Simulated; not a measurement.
The same hydrogenolysis along the group F, Cl, Br.

Computed with an electronic-structure code on PBE0-D4/def2-TZVP structures; ΔE is electronic, products minus reactants. CBS: MP2 limit from def2 TZ/QZ plus the TZ coupled-cluster correction, frozen cores. This one scheme is used for every species. DFT in def2-TZVPP. For Br outer-core shells are correlated without core-valence functions, which leaves a few kJ/mol of doubt a bond. Scalar relativity is left out up to krypton. One conformer a species, not always the lowest.

```json
{"reaction": "`C=N[SiH2]F` + H₂ → `F[SiH3]` + `C=N`", "ωB97X-V (kcal/mol)": "7.8", "CCSD/CBS(def2) (kcal/mol)": "7.3"}
{"reaction": "`C=N[SiH2]Cl` + H₂ → `[SiH3]Cl` + `C=N`", "ωB97X-V (kcal/mol)": "7.2", "CCSD/CBS(def2) (kcal/mol)": "6.7"}
{"reaction": "`C=N[SiH2]Br` + H₂ → `[SiH3]Br` + `C=N`", "ωB97X-V (kcal/mol)": "4.2", "CCSD/CBS(def2) (kcal/mol)": "4.0"}
```

(1) Give the CCSD(T)/CBS values in the same order. (An estimate is asked.)

Largest T1 diagnostic: 0.013, for `C=N[SiH2]F`.

## Answers

(1) The program gave: 8.1, 7.8, 5.0 kcal/mol.

Wall-clock times of runs on species here (2 to 8 atoms): PBE0-D4/def2-TZVPP single point (8 runs), 0.05 to 3.5 s each; PBE0-D4/def2-TZVP vibrational analysis (8 runs), 0.15 s to 2 min each. They ran on 2 to 4 threads of Arm Neoverse V1 or Arm Neoverse V2 (where recorded). Some hosts were shared, so the times are rough. The program was a development build.
